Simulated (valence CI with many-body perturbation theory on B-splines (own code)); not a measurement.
# E1 line list for Fl⁹⁹⁺

Method: valence CI with perturbative core correlation (CI+MBPT): five valence electrons over a frozen Dirac-Fock core [Ne], a basis of 11 s, 11 p, 10 d, 8 f, 5 g, 2 h functions for each j, with the one-electron correlation potential Σ1, the two-electron term Σ2, the three-electron term Σ3, Breit, model QED; selected CI, second order for the rest, scaled by the run's own slope (own B-spline code, finite nucleus).

The last digits are not significant, and no measured levels were compared; by estimate large intervals hold to a few tenths of a per cent, small ones and those within an open d or f shell to about a per cent. Among the levels kept, up to 4000 cm⁻¹ of a level comes from second order outside the variational space, and about a tenth of that is noise between levels of different J, which matters for small intervals. The start configuration was taken from a lighter ion of the sequence.

Lines 1 to 50 of 541 in falling wavelength, among levels below 608.36 Ry, chosen from the strongest by gf and those to the six lowest levels. Wavelengths and rates use the calculated energies. Electric multipoles are in the length gauge, E1 and E2 with the static RPA response of the core. Weak lines are less certain than strong ones. Lines between different terms over intervals too small for the method are left out, as are lines whose strength nearly cancels. The highest levels of a list are the least certain.

Levels are named by their leading jj configuration (3d3/2^4 stands for four electrons in 3d with j = 3/2), which in mixed levels can hold well under half, so a name can repeat and another be missing. Letters in brackets count levels of one name in rising energy.

```
λ vac (nm)                               Upper                               Lower   A (s⁻¹)  S (a.u.) with core polarisation  S without
     5.643          (3s^2 3p1/2^2 4f7/2) J=7/2          (3s^2 3p1/2^2 4d5/2) J=5/2  1.17e+11                         8.28e-02   8.29e-02
     3.853     (3s 3p1/2 3p3/2^2 3d5/2) J=11/2          (3s^2 3p3/2^2 3d5/2) J=9/2  5.14e+10                         1.74e-02   1.76e-02
     3.796          (3s 3p1/2^2 3p3/2^2) J=5/2          (3s^2 3p1/2 3p3/2^2) J=5/2  2.68e+10                         4.35e-03   4.40e-03
     3.791  (3s 3p1/2 3p3/2^2 3d5/2) J=9/2 [b]          (3s^2 3p3/2^2 3d5/2) J=7/2  5.21e+10                         1.40e-02   1.42e-02
     3.701  (3s^2 3p1/2 3p3/2 3d3/2) J=3/2 [a]          (3s^2 3p1/2 3p3/2^2) J=1/2  3.41e+08                         3.41e-05   3.44e-05
     3.643      (3s 3p1/2^2 3p3/2 3d5/2) J=9/2  (3s^2 3p1/2 3p3/2 3d5/2) J=7/2 [a]  6.48e+10                         1.55e-02   1.56e-02
     3.622          (3s 3p1/2^2 3d5/2^2) J=9/2          (3s^2 3p1/2 3d5/2^2) J=7/2  8.14e+10                         1.91e-02   1.93e-02
     3.619          (3s 3p1/2^2 3p3/2^2) J=5/2          (3s^2 3p1/2 3p3/2^2) J=3/2  4.94e+10                         6.94e-03   7.02e-03
     3.562          (3s 3p1/2^2 3p3/2^2) J=1/2          (3s^2 3p1/2 3p3/2^2) J=1/2  6.45e+10                         2.88e-03   2.91e-03
     3.541       (3p1/2^2 3p3/2 3d3/2^2) J=7/2  (3s 3p1/2 3p3/2 3d3/2^2) J=7/2 [b]  7.15e+10                         1.25e-02   1.27e-02
     3.467      (3s 3p1/2^2 3d3/2 3d5/2) J=9/2      (3s^2 3p1/2 3d3/2 3d5/2) J=9/2  5.81e+10                         1.20e-02   1.21e-02
     3.462          (3s^2 3p1/2^2 4f5/2) J=5/2          (3s^2 3p1/2^2 4d3/2) J=3/2  4.64e+11                         5.70e-02   5.70e-02
     3.446  (3s^2 3p1/2 3p3/2 3d3/2) J=1/2 [a]          (3s^2 3p1/2 3p3/2^2) J=1/2  4.72e+10                         1.91e-03   1.93e-03
     3.432  (3s^2 3p1/2 3p3/2 3d3/2) J=3/2 [b]          (3s^2 3p1/2 3p3/2^2) J=1/2  9.36e+09                         7.46e-04   7.53e-04
     3.406  (3s^2 3p1/2 3p3/2 3d3/2) J=3/2 [a]          (3s^2 3p1/2 3p3/2^2) J=5/2  4.90e+10                         3.82e-03   3.87e-03
     3.309  (3s 3p1/2^2 3d3/2 3d5/2) J=7/2 [b]      (3s^2 3p1/2 3d3/2 3d5/2) J=9/2  1.05e+11                         1.50e-02   1.51e-02
     3.304          (3s 3p1/2^2 3d5/2^2) J=7/2          (3s^2 3p1/2 3d5/2^2) J=9/2  1.13e+11                         1.61e-02   1.63e-02
     3.294  (3s 3p1/2 3p3/2^2 3d5/2) J=9/2 [c]          (3s^2 3p3/2^2 3d5/2) J=9/2  6.98e+10                         1.23e-02   1.24e-02
     3.275  (3s^2 3p1/2 3p3/2 3d3/2) J=5/2 [a]          (3s^2 3p1/2 3p3/2^2) J=5/2  2.75e+10                         2.86e-03   2.89e-03
     3.274          (3s^2 3p1/2 3d3/2^2) J=5/2      (3s^2 3p1/2 3p3/2 3d3/2) J=7/2  9.86e+10                         1.03e-02   1.04e-02
     3.269  (3s 3p1/2 3p3/2^2 3d5/2) J=7/2 [c]          (3s^2 3p3/2^2 3d5/2) J=9/2  7.41e+10                         1.02e-02   1.03e-02
     3.263  (3s^2 3p1/2 3p3/2 3d3/2) J=3/2 [a]          (3s^2 3p1/2 3p3/2^2) J=3/2  4.68e+10                         3.21e-03   3.24e-03
     3.192  (3s 3p1/2^2 3p3/2 3d5/2) J=7/2 [b]      (3s^2 3p1/2 3p3/2 3d5/2) J=9/2  9.78e+10                         1.26e-02   1.27e-02
     3.177  (3s^2 3p1/2 3p3/2 3d3/2) J=3/2 [b]          (3s^2 3p1/2 3p3/2^2) J=5/2  8.55e+10                         5.41e-03   5.47e-03
     3.143  (3s^2 3p1/2 3p3/2 3d3/2) J=5/2 [a]          (3s^2 3p1/2 3p3/2^2) J=3/2  1.91e+09                         1.76e-04   1.78e-04
     3.127      (3s^2 3p1/2 3p3/2 3d3/2) J=7/2          (3s^2 3p1/2 3p3/2^2) J=5/2  8.46e+09                         1.02e-03   1.03e-03
     3.102       (3p1/2^2 3p3/2 3d3/2^2) J=5/2       (3p1/2^2 3p3/2^2 3d3/2) J=7/2  1.54e+11                         1.36e-02   1.37e-02
     3.097       (3p1/2^2 3p3/2^2 3d3/2) J=7/2      (3s 3p1/2 3p3/2^2 3d3/2) J=9/2  1.88e+11                         2.20e-02   2.22e-02
     3.063  (3s^2 3p1/2 3p3/2 3d3/2) J=1/2 [a]          (3s^2 3p1/2 3p3/2^2) J=3/2  1.77e+10                         5.01e-04   5.05e-04
     3.061       (3p1/2^2 3p3/2 3d3/2^2) J=7/2      (3s 3p1/2 3p3/2 3d3/2^2) J=9/2  1.79e+11                         2.03e-02   2.05e-02
     3.056          (3s^2 3p1/2^2 3d3/2) J=3/2          (3s^2 3p1/2^2 3p3/2) J=3/2  3.49e+10                         1.97e-03   1.98e-03
     3.000          (3s^2 3p1/2^2 4d5/2) J=5/2          (3s^2 3p1/2^2 4p3/2) J=3/2  1.14e+12                         9.16e-02   9.17e-02
     2.710  (3s^2 3p1/2 3p3/2 3d3/2) J=1/2 [b]          (3s^2 3p1/2 3p3/2^2) J=1/2  6.62e+09                         1.30e-04   1.32e-04
     2.694  (3s^2 3p1/2 3p3/2 3d3/2) J=5/2 [b]          (3s^2 3p1/2 3p3/2^2) J=5/2  8.71e+09                         5.04e-04   5.10e-04
     2.667  (3s^2 3p1/2 3p3/2 3d3/2) J=3/2 [c]          (3s^2 3p1/2 3p3/2^2) J=1/2  5.13e+09                         1.92e-04   1.94e-04
     2.603  (3s^2 3p1/2 3p3/2 3d3/2) J=5/2 [b]          (3s^2 3p1/2 3p3/2^2) J=3/2  3.79e+09                         1.98e-04   1.99e-04
     2.511  (3s^2 3p1/2 3p3/2 3d3/2) J=3/2 [c]          (3s^2 3p1/2 3p3/2^2) J=5/2  1.31e+10                         4.10e-04   4.16e-04
     2.468  (3s^2 3p1/2 3p3/2 3d3/2) J=1/2 [b]          (3s^2 3p1/2 3p3/2^2) J=3/2  2.56e+10                         3.80e-04   3.83e-04
     2.432  (3s^2 3p1/2 3p3/2 3d3/2) J=3/2 [c]          (3s^2 3p1/2 3p3/2^2) J=3/2  1.21e+09                         3.44e-05   3.51e-05
     1.372          (3s 3p1/2^2 3d5/2^2) J=7/2  (3s^2 3p1/2 3d3/2 3d5/2) J=5/2 [c]  7.81e+11                         7.97e-03   8.03e-03
     1.284  (3s^2 3p1/2 3p3/2 3d5/2) J=3/2 [a]          (3s^2 3p1/2 3p3/2^2) J=1/2  1.70e+10                         7.10e-05   7.15e-05
     1.278  (3s^2 3p1/2 3p3/2 3d5/2) J=7/2 [a]          (3s^2 3p1/2 3p3/2^2) J=5/2  9.27e+09                         7.64e-05   7.69e-05
     1.275  (3s 3p1/2^2 3d3/2 3d5/2) J=7/2 [b]  (3s 3p1/2^2 3p3/2 3d3/2) J=5/2 [b]  1.62e+12                         1.33e-02   1.34e-02
     1.260          (3s 3p1/2^2 3d5/2^2) J=5/2  (3s 3p1/2^2 3p3/2 3d5/2) J=3/2 [b]  1.12e+12                         6.65e-03   6.69e-03
     1.258          (3s 3p1/2^2 3d5/2^2) J=9/2  (3s 3p1/2^2 3p3/2 3d5/2) J=7/2 [b]  7.73e+11                         7.60e-03   7.65e-03
     1.254          (3s^2 3p1/2 3d5/2^2) J=3/2      (3s^2 3p1/2 3p3/2 3d5/2) J=1/2  1.76e+12                         6.87e-03   6.92e-03
     1.250          (3s 3p1/2^2 3d5/2^2) J=7/2  (3s^2 3p1/2 3d3/2 3d5/2) J=5/2 [b]  1.89e+12                         1.46e-02   1.47e-02
     1.247  (3s^2 3p1/2 3p3/2 3d5/2) J=3/2 [a]          (3s^2 3p1/2 3p3/2^2) J=5/2  2.63e+11                         1.01e-03   1.01e-03
     1.246  (3s^2 3p3/2 3d3/2 3d5/2) J=3/2 [a]          (3s^2 3p3/2^2 3d3/2) J=1/2  1.04e+12                         3.97e-03   4.00e-03
     1.246          (3s^2 3p1/2 3d5/2^2) J=9/2  (3s^2 3p1/2 3p3/2 3d5/2) J=7/2 [b]  5.23e+12                         4.99e-02   5.02e-02
```

A run of the calculation behind this took 2.8 min on one thread of Arm Neoverse V1. The host was shared, so the time is rough.
